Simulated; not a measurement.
Species: CrF (charge 0, sextet). The spin state was set by rule; other spins were not relaxed. SMILES: [F][Cr]
Coordinates optimised at B3LYP-D3(BJ)/def2-TZVP:
```xyz
2

Cr     0.0000     0.0000    -0.4892
F      0.0000     0.0000     1.3045
```
Charge 0, spin multiplicity 6.

Quantity: vertical electron affinity (to the quintet state of charge -1; the septet anion, with the added electron's spin parallel to the 3d spins, was not run and may well lie lower, so these need not be affinities to the anion's ground state; a negative value means that the extra electron is unbound and the number depends on the basis; each state is the SCF solution reached for its spin; the UHF <S^2> is 6.23 for the quintet (pure: 6.00); for the quintet the Hartree-Fock reference is unstable and T1 is 0.054; for the sextet T1 is 0.073), in eV. Cores are frozen in the correlated levels unless marked. Open shells are spin-unrestricted. No spin-orbit coupling. Frozen are the shells of the preceding noble gas and the d and f shells that filled before the atom's block. No relativistic terms. Anions need diffuse functions: def2-D sets add few. 

| level | program | vertical electron affinity (eV) |
|---|---|---|
| SVWN5/def2-TZVPD | unnamed code | 0.84 |
| PBE/def2-TZVPD | unnamed code | 0.64 |
| B3LYP/def2-TZVPD | unnamed code | 0.85 |
| PBE0/def2-TZVPD | unnamed code | 0.62 |
| BHLYP/def2-TZVPD | unnamed code | 0.78 |
| CAM-B3LYP/def2-TZVPD | unnamed code | 0.82 |
| wB97M-V/def2-TZVPD | unnamed code | 0.78 |
| wB97X-V/def2-TZVPD | unnamed code | 0.70 |
| wB97X/def2-TZVPD | unnamed code | 1.05 |
| CCSD/def2-SVPD | unnamed code | 0.70 |
| CCSD/def2-QZVPPD | unnamed code | 0.83 |
| CCSD(T)/def2-SVPD | unnamed code | 0.74 |
| CCSD(T)/def2-TZVPPD | unnamed code | 0.86 |
| CCSD(T)/def2-QZVPPD | unnamed code | 0.90 |
